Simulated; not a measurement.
The numbers below are computed, except where a source is named.
Species: the berkelium ion Bk3+. Configuration: [Rn] 5f6 7s2 (not the ground configuration).

Code: a radial shooting solver on a logarithmic mesh with Libxc functionals. Model: Dirac Kohn-Sham, PBE, spin-unpolarised, spherical densities, point nucleus; open shells fill j = l - 1/2 first.

Energy parts (hartree):
part                       energy
total                 -32226.8538
kinetic                40875.7525
electron-nucleus      -84347.7862
Hartree                11772.5867
exchange-correlation    -527.4068

Orbitals (lengths in bohr, moments of r in powers of bohr; <r^-3> diverges for s and p1/2; r(max) is where P^2 peaks; r(90%) holds 90 % of the orbital's charge):
| orbital | occ. | eigenvalue (hartree) | r(max) | r(90%) | <r^-3> |
|---|---|---|---|---|---|
| 1s1/2 | 2 | -4852.873 | 0.007332 | 0.0234 | - |
| 2s1/2 | 2 | -926.2328 | 0.04463 | 0.0826 | - |
| 2p1/2 | 2 | -894.2323 | 0.03137 | 0.0712 | - |
| 2p3/2 | 4 | -710.4001 | 0.04098 | 0.0857 | 42900 |
| 3s1/2 | 2 | -238.9257 | 0.1264 | 0.201 | - |
| 3p1/2 | 2 | -224.4636 | 0.1167 | 0.193 | - |
| 3p3/2 | 4 | -181.5114 | 0.1356 | 0.220 | 10890 |
| 3d3/2 | 4 | -159.2708 | 0.1039 | 0.196 | 1949 |
| 3d5/2 | 6 | -150.8453 | 0.1088 | 0.203 | 1451 |
| 4s1/2 | 2 | -63.92467 | 0.2806 | 0.420 | - |
| 4p1/2 | 2 | -57.32441 | 0.2762 | 0.422 | - |
| 4p3/2 | 4 | -45.82596 | 0.3123 | 0.474 | 2961 |
| 4d3/2 | 4 | -35.52789 | 0.2993 | 0.478 | 503.0 |
| 4d5/2 | 6 | -33.45732 | 0.3094 | 0.494 | 363.8 |
| 4f5/2 | 6 | -19.89755 | 0.2598 | 0.491 | 92.84 |
| 4f7/2 | 8 | -19.33405 | 0.2642 | 0.499 | 86.25 |
| 5s1/2 | 2 | -15.75521 | 0.5748 | 0.847 | - |
| 5p1/2 | 2 | -13.09355 | 0.5884 | 0.882 | - |
| 5p3/2 | 4 | -10.19033 | 0.6610 | 0.994 | 745.1 |
| 5d3/2 | 4 | -6.31636 | 0.7036 | 1.11 | 108.0 |
| 5d5/2 | 6 | -5.88003 | 0.7265 | 1.15 | 76.95 |
| 5f5/2 | 6 | -1.65827 | 0.8680 | 1.67 | 11.15 |
| 5f7/2 | 0 | -1.59353 | 0.8838 | 1.71 | 10.16 |
| 6s1/2 | 2 | -3.42677 | 1.193 | 1.81 | - |
| 6p1/2 | 2 | -2.59742 | 1.285 | 2.01 | - |
| 6p3/2 | 4 | -2.06259 | 1.466 | 2.31 | 132.7 |
| 7s1/2 | 2 | -1.00692 | 2.664 | 4.02 | - |

The highest occupied level is 7s1/2 at -27.400 eV. The configuration is held as typed, so some empty levels lie below it. Summed over all electrons, <r^2> = 61.30 bohr^2, which gives a Langevin (diamagnetic) susceptibility term of -48.5 x 10^-6 cm^3/mol. The density falls to 0.001 e/bohr^3 at r = 4.27 bohr.

Run time: the calculation behind this took 0.29 s on one thread (processor not recorded).
